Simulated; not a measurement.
Results of a calculation; reference values are marked as such.
Lu I, 71 electrons, occupied as [Xe] 4f14 5d1 6s2. Level of theory: Dirac Kohn-Sham, PBEsol, spin-unpolarised, spherical densities, finite nucleus; open shells fill j = l - 1/2 first; Fermi nuclear charge, rms radius 5.37 fm (a radial shooting solver on a logarithmic mesh with Libxc functionals).

Normalised radial functions P(r) = r R(r) (large component), r in bohr:

r	5s1/2	5p1/2	6s1/2
0.002538	0.1082	0.0139	0.0309
0.003496	0.1311	0.0207	0.0374
0.004814	0.1534	0.0312	0.0437
0.00663	0.1701	0.0473	0.0485
0.00913	0.1733	0.0713	0.0494
0.01257	0.1515	0.1054	0.0432
0.01731	0.0922	0.1499	0.0263
0.02384	-0.0110	0.1992	-0.0032
0.03284	-0.1439	0.2361	-0.0411
0.04522	-0.2547	0.2271	-0.0726
0.06227	-0.2532	0.1304	-0.0721
0.08576	-0.0664	-0.0661	-0.0186
0.119	0.2482	-0.2860	0.0711
0.1639	0.3924	-0.3221	0.1114
0.2258	0.1013	-0.0346	0.0267
0.3109	-0.4294	0.3930	-0.1241
0.4282	-0.5282	0.4719	-0.1438
0.5897	0.1025	-0.0273	0.0476
0.812	0.8711	-0.7051	0.2482
1.118	1.0761	-1.0050	0.2057
1.54	0.7208	-0.8054	-0.0925
2.121	0.2860	-0.4118	-0.4278
2.921	0.0644	-0.1331	-0.5863
4.022	0.0073	-0.0251	-0.5094
5.539	0.0003	-0.0023	-0.2911
7.628	0.0000	-0.0001	-0.1057
10.5	0.0000	0.0000	-0.0224
14.47	0.0000	0.0000	-0.0024

5s1/2: eigenvalue -60.772 eV, 4 radial nodes at r = 0.0232, 0.0923, 0.240, 0.567 bohr, <r> = 1.17 bohr, 90 % of the charge inside 1.69 bohr. 5p1/2: eigenvalue -36.480 eV, 3 radial nodes at r = 0.0780, 0.232, 0.582 bohr, <r> = 1.32 bohr, 90 % of the charge inside 1.94 bohr. 6s1/2: eigenvalue -4.625 eV, 5 radial nodes at r = 0.0232, 0.0921, 0.239, 0.554, 1.42 bohr, <r> = 3.64 bohr, 90 % of the charge inside 5.41 bohr.

The run behind this took 0.16 s (wall time) on one thread (processor not recorded).
